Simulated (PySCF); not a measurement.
C8H17Te, charge +1, singlet, at a GFN2-xTB geometry (a state made from the parent by changing its charge) (all electrons, no relativity); PySCF with PBE/STO-3G.

Input for PySCF:
```python
from pyscf import gto, scf, dft

mol = gto.M(
    atom='''
C    -0.38713608   -1.45268078   -1.28554864
C     0.64569212   -1.86458254   -0.35268841
C     0.41363737   -3.08822343    0.47822029
C     2.07380193   -1.51359539   -0.60527520
Te   -0.66990480   -0.15083801    0.45327750
C     0.22017949    1.84062438   -0.19825531
C     1.56484981    2.02639159    0.48027827
C    -0.81223182    2.81818333    0.34587964
C     0.31204075    1.91383515   -1.70842170
H    -1.23520059   -2.10959329   -1.42944118
H    -0.09194156   -0.90442417   -2.17009921
H     0.72255300   -3.96309165   -0.09662874
H    -0.63867932   -3.21287641    0.73440413
H     1.00664162   -3.07076115    1.39095176
H     2.17864740   -0.62622186   -1.22414572
H     2.53655584   -2.34599463   -1.13860825
H     2.62682239   -1.38383502    0.32347881
H     2.30971750    1.32184901    0.11788534
H     1.92954791    3.03059028    0.26785858
H     1.47809671    1.92725692    1.56166428
H    -1.77952220    2.68853160   -0.13967600
H    -0.93895835    2.70357243    1.42332560
H    -0.47597075    3.83710767    0.15922515
H    -0.65041969    1.71365325   -2.17824218
H     0.61042188    2.92360232   -1.98779180
H     1.06173631    1.23449728   -2.10972417
''',
    basis='sto-3g',
    charge=1,
    verbose=4,
)

mf = dft.RKS(mol)
mf.xc = 'pbe'
mf.kernel()
mf.analyze()
```

Task: Write the output that PySCF gives for this input, abridged.

Result: 
```
PySCF version 2.14.0

[INPUT] verbose = 4
[INPUT] num. atoms = 26
[INPUT] num. electrons = 116
[INPUT] charge = 1
[INPUT] spin (= nelec alpha-beta = 2S) = 0
[INPUT] symmetry False subgroup None
[INPUT] Mole.unit = angstrom
[INPUT] Symbol           X                Y                Z      unit          X                Y                Z       unit  Magmom
[...]
nuclear repulsion = 990.40905623146
number of shells = 52
number of NR pGTOs = 252
number of NR cGTOs = 84
basis = sto-3g
ecp = {}

******** <class 'pyscf.dft.rks.RKS'> ********
method = RKS
initial guess = minao
damping factor = 0
level_shift factor = 0
DIIS = <class 'pyscf.scf.diis.CDIIS'>
diis_start_cycle = 1
diis_space = 8
diis_damp = 0
SCF conv_tol = 1e-09
SCF conv_tol_grad = None
SCF max_cycles = 50
direct_scf = True
direct_scf_tol = 1e-13
XC library pyscf.dft.libxc version 7.1.2
    S. Lehtola, C. Steigemann, M. J. T. Oliveira, and M. A. L. Marques,  SoftwareX 7, 1–5 (2018)
XC functionals = pbe
    J. P. Perdew, K. Burke, and M. Ernzerhof,  Phys. Rev. Lett. 77, 3865 (1996)
    J. P. Perdew, K. Burke, and M. Ernzerhof,  Phys. Rev. Lett. 78, 1396 (1997)
    J. P. Perdew, K. Burke, and M. Ernzerhof,  Phys. Rev. Lett. 77, 3865 (1996)
    J. P. Perdew, K. Burke, and M. Ernzerhof,  Phys. Rev. Lett. 78, 1396 (1997)
radial grids:
    Treutler-Ahlrichs [JCP 102, 346 (1995); DOI:10.1063/1.469408] (M4) radial grids

becke partition: Becke, JCP 88, 2547 (1988); DOI:10.1063/1.454033
pruning grids: <function nwchem_prune>
grids dens level: 3
symmetrized grids: False
atomic radii adjust function: <function treutler_atomic_radii_adjust>
small_rho_cutoff = 0
Set gradient conv threshold to 3.16228e-05
Initial guess from minao.
tot grids = 301640
init E= -6840.33971749068
[...]
cycle= 1 E= -6859.12473901235  delta_E= -18.8  |g|= 0.563  |ddm|= 6.13
[...]
cycle= 2 E= -6858.50194890499  delta_E= 0.623  |g|= 1.22  |ddm|= 3.83
[...]
cycle= 3 E= -6859.3003802705  delta_E= -0.798  |g|= 0.242  |ddm|= 2.77
[...]
cycle= 4 E= -6859.32002254559  delta_E= -0.0196  |g|= 0.0613  |ddm|= 0.442
[...]
cycle= 5 E= -6859.32062655615  delta_E= -0.000604  |g|= 0.0434  |ddm|= 0.154
[...]
cycle= 6 E= -6859.32129163417  delta_E= -0.000665  |g|= 0.00547  |ddm|= 0.0702
[...]
cycle= 7 E= -6859.32130561815  delta_E= -1.4e-05  |g|= 0.0016  |ddm|= 0.0116
[...]
cycle= 8 E= -6859.32130642464  delta_E= -8.06e-07  |g|= 0.000608  |ddm|= 0.00272
[...]
cycle= 9 E= -6859.32130653017  delta_E= -1.06e-07  |g|= 0.000227  |ddm|= 0.000963
[...]
cycle= 10 E= -6859.32130655206  delta_E= -2.19e-08  |g|= 2.57e-05  |ddm|= 0.000394
[...]
cycle= 11 E= -6859.32130655239  delta_E= -3.2e-10  |g|= 2.1e-06  |ddm|= 5.53e-05
[...]
Extra cycle  E= -6859.32130655234  delta_E= 4.37e-11  |g|= 2.8e-06  |ddm|= 8.17e-06
converged SCF energy = -6859.32130655234
**** SCF Summaries ****
Total Energy =                       -6859.321306552341412
Nuclear Repulsion Energy =             990.409056231459658
One-electron Energy =               -11398.865832617064370
Two-electron Energy =                 3549.135469833262960
Two-electron Coulomb Energy =         3768.929494422194239
DFT Exchange-Correlation Energy =     -219.794024588931080
HOMO-LUMO gap [eV] =                     4.878947727536301
**** MO energy ****
[...]
 ** Mulliken pop on meta-lowdin orthogonal AOs  **
 ** Mulliken pop  **
 ** Mulliken atomic charges  **
charge of    0C =     -0.12949
charge of    1C =      0.06942
charge of    2C =     -0.15624
charge of    3C =     -0.15871
charge of    4Te =      0.46844
charge of    5C =      0.03559
charge of    6C =     -0.15954
charge of    7C =     -0.15746
charge of    8C =     -0.16079
charge of    9H =      0.10533
charge of   10H =      0.09956
charge of   11H =      0.09393
charge of   12H =      0.07613
charge of   13H =      0.08500
charge of   14H =      0.06974
charge of   15H =      0.09750
charge of   16H =      0.08534
charge of   17H =      0.06129
charge of   18H =      0.08120
charge of   19H =      0.06819
charge of   20H =      0.06758
charge of   21H =      0.06715
charge of   22H =      0.08047
charge of   23H =      0.06629
charge of   24H =      0.08568
charge of   25H =      0.05841

WARN: System has nonzero charge 1; the dipole moment is origin-dependent.
Location of origin: [0. 0. 0.]

Dipole moment(X, Y, Z, Debye):  1.36423, -1.40296, -1.78570
```
